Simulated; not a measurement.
C₂H₈N₂Si (`C[SiH](N)C=N`) at its PBE0-D4/def2-TZVP geometry, where that method's forces vanish. The species carries charge 0 and has multiplicity 1.

```tsv
atom	x (Å)	y (Å)	z (Å)
C1	1.455	0.455	-0.897
Si2	0.284	-0.436	0.249
N3	-0.969	-1.167	-0.676
C4	-0.540	0.789	1.434
N5	-1.770	1.103	1.380
H6	2.199	1.014	-0.323
H7	0.914	1.169	-1.523
H8	1.988	-0.245	-1.545
H9	1.027	-1.429	1.081
H10	-1.485	-1.960	-0.334
H11	-0.932	-1.161	-1.681
H12	0.048	1.280	2.222
H13	-2.219	0.588	0.614
```

Task: For each bond, give half the difference of the two atoms' forces along it (eV/Å; positive pushes the atoms apart) under PBE-D4, r2SCAN-D4, B3LYP-D4, ωB97M-V in def2-TZVPP. (Best estimate.)

Result: The calculation gave: 
```
  bond  length (Å)  PBE-D4  r2SCAN-D4  B3LYP-D4  ωB97M-V
C1–Si2       1.865   -0.02       0.00      0.08     0.01
 C1–H6       1.093    0.11      -0.01     -0.05    -0.04
 C1–H7       1.093    0.11       0.00     -0.04    -0.04
 C1–H8       1.092    0.10      -0.01     -0.04    -0.05
Si2–N3       1.720    0.09       0.00      0.09     0.09
Si2–C4       1.893   -0.21      -0.11      0.00    -0.01
Si2–H9       1.493    0.02      -0.03     -0.14    -0.16
N3–H10       1.006    0.19       0.02     -0.02    -0.02
N3–H11       1.006    0.19       0.02     -0.02    -0.02
 C4–N5       1.271    0.66       0.35      0.18     0.11
C4–H12       1.099    0.02      -0.03     -0.11    -0.10
N5–H13       1.026    0.25       0.01     -0.07    -0.09
```

B3LYP here is the variant with VWN-RPA as its local correlation; programs differ in this.

Program: an electronic-structure code.

Wall times of runs on this molecule (13 atoms): PBE-D4/def2-TZVPP single point, 2.5 s; PBE0-D4/def2-TZVPP single point, 2.8 s; r2SCAN-D4/def2-TZVPP single point, 4.7 s; B97M-V/def2-TZVPP single point, 8.5 s; PBE0-D4/def2-TZVP relaxation, 71 s; PBE0-D4/def2-TZVP vibrational analysis, 2.8 min. They ran on 4 threads of Arm Neoverse V2. The hosts were shared with other jobs. The program was a development build.
